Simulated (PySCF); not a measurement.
**A survey of 29Si NMR shifts**

One computed conformer, fast rotation and ring inversion assumed for equivalent nuclei, relativity neglected, no solvent model. Coordinates at the GFN2-xTB level; NMR shieldings at PBE0/pcSseg-1/GIAO; PySCF.

Shieldings were converted by a linear fit to measured shifts: 29Si (scatter 8.9 ppm rms, 25.8 ppm with the 6 outliers that the fit left out vs TMS, solution or neat liquid). A few per cent of atoms miss by over 2 rms, more outside the fitted compound classes.

Give the 29Si shifts of `C1=Cc2ccccc2[SiH2]1`, `P[SiH2][Si@H]1CCS1`, `C[SiH2]C1=CCC[C@H]1F`, `C=C(Cl)[C@H]1CCC(=O)[SiH2]1`, `CO[Si](N)(OC)OCC#N`, `CC#CCC(=O)[SiH2]CCl`, `N#C[C@H]([SiH3])CC=O`, `ClC[Si@H](Cl)[SiH2]CC(Cl)Cl`, `C#C/C=N/[SiH2]OC`, `N#C[SiH2]OC1CC1`.

Answers


```tsv
compound	environment	δ (ppm)
C1=Cc2ccccc2[SiH2]1	silicon bonded to 2 C, 2 H, in a 5-membered ring	-43.1
[PH2:1][SiH2:2][Si@H:3]1[CH2:4][CH2:5][S:6]1	Si3: silicon bonded to C, S, Si, H, in a 4-membered ring	-12.2
[PH2:1][SiH2:2][Si@H:3]1[CH2:4][CH2:5][S:6]1	Si2: silicon bonded to P, Si, 2 H	-77.7
C[SiH2]C1=CCC[C@H]1F	silicon bonded to 2 C, 2 H	-49.4
C=C(Cl)[C@H]1CCC(=O)[SiH2]1	silicon bonded to 2 C, 2 H, in a 5-membered ring	-59.9
CO[Si](N)(OC)OCC#N	silicon bonded to N, 3 O	-63.6
CC#CCC(=O)[SiH2]CCl	silicon bonded to 2 C, 2 H	-56.9
N#C[C@H]([SiH3])CC=O	silicon bonded to C, 3 H	-56.8
[Cl:1][CH2:2][Si@H:3]([Cl:4])[SiH2:5][CH2:6][CH:7]([Cl:8])[Cl:9]	Si3: silicon bonded to C, Cl, Si, H	-14.4
[Cl:1][CH2:2][Si@H:3]([Cl:4])[SiH2:5][CH2:6][CH:7]([Cl:8])[Cl:9]	Si5: silicon bonded to C, Si, 2 H	-66.5
C#C/C=N/[SiH2]OC	silicon bonded to N, O, 2 H	-38.3
N#C[SiH2]OC1CC1	silicon bonded to C, O, 2 H	-63.9
```

Run times: 10 timed runs behind this (PBE0/pcSseg-1 NMR shielding; inputs of 14 to 20 atoms) needed 27 s to 1.8 min of wall time each (median 72 s), on one thread of various Arm Neoverse and Intel Xeon processors (where recorded). Some hosts were shared with other jobs, which can slow a run.
